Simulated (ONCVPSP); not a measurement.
# No ONCV: all-electron and pseudo phase curves

- Element: nobelium (No)
- Generator: ONCVPSP 4.0.1
- Type: optimised norm-conserving Vanderbilt (ONCV)
- Functional: PBE
- Relativity: scalar-relativistic
- Frozen core: [Xe] 4f14 5d10
- Valence charge: 24
- Reference configuration: 5f13.5 6s2 6p6 6d0.5 7s2
- Partial waves: 6s+7s: rc 2.30 bohr, ncon 5, nbas 8, qcut 4.4 1/bohr, 2 projectors; 6p: rc 2.50 bohr, ncon 4, nbas 9, qcut 4.4 1/bohr, 3 projectors, debl 1 Ha; 6d: rc 3.05 bohr, ncon 5, nbas 10, qcut 5.9 1/bohr, 2 projectors, debl 2 Ha; 5f: rc 0.95 bohr, ncon 3, nbas 6, qcut 13.4 1/bohr, 2 projectors, debl 3.4 Ha
- Local potential: polynomial inside 0.90 bohr (lpopt 5, dvloc0 6 Ha)
- Core correction: Teter function, fcfact 5.75, rcfact 1.65

In the p channel the program set the typed energies aside and used -1.014, 0.250, 1.250 Ha.

The phase is arctan(r·R′/R) of the radial function R(r), unwrapped; energies in Ha, scanned from -4 to 5 Ha. A pole is an energy at which the radial function vanishes at the test radius. The pseudo phase is shifted by a multiple of π to meet the all-electron one at the reference energy, and phase errors are pseudo minus all-electron; the curves can meet again beyond the range given. Levels narrower than the energy grid can be missing from the lists of poles. Where the grid stepped over a known ghost or core level, its pole and its step of π were put in at the level’s energy.

```tsv
channel	radius (bohr)	reference energy (Ha)	poles, all-electron	poles, pseudo	unbroken range about the reference energy with phases within 0.05 rad	phase error 1 Ha above the reference energy (rad)
s	2.33	-0.17	-2.37, 2.57	-2.37, 2.50	below 3.8	-0.001
p	2.53	-1.01	-0.83, 3.18	-1.07, -0.83, 3.18	above -1.1	+0.000
d	3.10	-0.03	0.34, 2.85	0.34, 2.80, 2.99	below 2.9	-0.001
f	0.97	-0.31	4.79	4.79	the whole range	-0.000
```

Note: ghosts flagged at negative energy: s at -263.9 eV, p at -29.1 eV; GHOST(+) flagged for d at 79.5 eV. A true bound ghost makes a file unfit for plane-wave use.

Phases in the f channel:

```tsv
E (Ha)	all-electron	pseudo
-3.98	0.667	0.666
-3.50	0.508	0.507
-3.02	0.298	0.297
-2.54	0.036	0.035
-2.06	-0.257	-0.257
-1.58	-0.535	-0.536
-1.10	-0.767	-0.767
-0.62	-0.946	-0.946
-0.14	-1.080	-1.081
0.34	-1.183	-1.183
0.82	-1.262	-1.262
1.30	-1.325	-1.325
1.78	-1.377	-1.377
2.26	-1.419	-1.419
2.74	-1.456	-1.456
3.22	-1.488	-1.488
3.70	-1.516	-1.516
4.18	-1.541	-1.541
4.66	-1.565	-1.565
```

The ONCVPSP run behind this took 11 s of wall time on one thread (processor not recorded). The command was `oncvpsp.x < No.dat > No.out`.
